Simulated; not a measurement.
Results of a calculation; reference values are marked as such.
Question: The mean radii <r> (bohr) of the occupied orbitals of an atom or ion are listed with their occupations. Level of theory: Dirac Kohn-Sham, PBE, spin-unpolarised, spherical densities, finite nucleus; Fermi nuclear charge, rms radius of each element as measured or else 0.836 A^(1/3) + 0.57 fm (a radial shooting solver on a logarithmic mesh with Libxc functionals).

| orbital | occ. | <r> |
|---|---|---|
| 1s1/2 | 2 | 0.01017 |
| 2s1/2 | 2 | 0.04172 |
| 2p1/2 | 2 | 0.03253 |
| 2p3/2 | 4 | 0.04556 |
| 3s1/2 | 2 | 0.1102 |
| 3p1/2 | 2 | 0.1020 |
| 3p3/2 | 4 | 0.1251 |
| 3d3/2 | 4 | 0.1067 |
| 3d5/2 | 6 | 0.1130 |
| 4s1/2 | 2 | 0.2354 |
| 4p1/2 | 2 | 0.2308 |
| 4p3/2 | 4 | 0.2723 |
| 4d3/2 | 4 | 0.2632 |
| 4d5/2 | 6 | 0.2741 |
| 4f5/2 | 6 | 0.2521 |
| 4f7/2 | 8 | 0.2572 |
| 5s1/2 | 2 | 0.4504 |
| 5p1/2 | 2 | 0.4548 |
| 5p3/2 | 4 | 0.5189 |
| 5d3/2 | 2 | 0.5313 |
| 5d5/2 | 3 | 0.5472 |

Name the element and its charge. Open shells, if any, are shared by 2j + 1.

Answer: Z = 110, darmstadtium, charge +37: Ds37+ in [Xe] 4f14 5d5. The 1s radius gives Z: for a bare nucleus <r> = (2 gamma + 1)/(2Z) with gamma = sqrt(1 - (Z/c)^2), 0.009967 bohr for Z = 110, and screening makes it slightly larger (0.01017 here). The occupations add up to 73, and the charge is Z minus that.

The run behind this took 5.4 s on one thread of Arm Neoverse N1. The host was shared with other jobs, which can slow a run.
